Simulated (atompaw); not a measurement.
Building the PAW (atompaw) potential for erbium (PBEsol, scalar-relativistic).

```
Element                 : Er (Z = 68)
Generator               : atompaw 4.2.0.5
Type                    : PAW
Functional              : PBEsol
Relativity              : scalar-relativistic
Frozen core             : [Kr] 4d10 4f11
Valence charge          : 11
Reference configuration : 5s2 5p6 5d1 6s2 6p0
Partial waves           : 5s (bound): rc 1.90 bohr; 6s (bound): rc 1.95 bohr; 5p (bound): rc 2.05 bohr; 6p (bound, empty): rc 2.50 bohr; 5d (bound): rc 2.85 bohr; 5d channel at 0.75 Ry: rc 2.85 bohr
Local potential         : bessel scheme, radius 2.60 bohr
Core correction         : smooth core density matched at 2.40 bohr
Augmentation charge     : besselshape compensation charge, radius 2.10 bohr; PAW radius 2.85 bohr; waves and projectors: custom rrkj gramschmidtortho
```

Calculated quality:

- Cutoffs needed: 21 Ry and 35 Ry (the cutoffs (Ry, on a coarse ladder) from which the occupation-weighted sum of valence levels, in a spherical-Bessel basis at the reference potential, stays within 10 and 1 mRy of its value at 400 Ry)
- Ghost test: no extra level below or beside the all-electron valence levels (s, p, d, f tested) (spherical-Bessel basis up to 400 Ry, 20 bohr box)
- Lowest eigenvalue of the overlap operator: 0.08 (p channel)
- Overlap eigenvalues printed by atompaw (projector basis): 0.0432, 0.135, 0.173, 3.65, 5.14, 9.07
- Share of each valence orbital outside the PAW sphere: 5s 0 %, 6s 74 %, 5p 2 %, 6p 93 %, 5d 40 %

Generation and tests took about 42 s on one core of a shared server CPU.
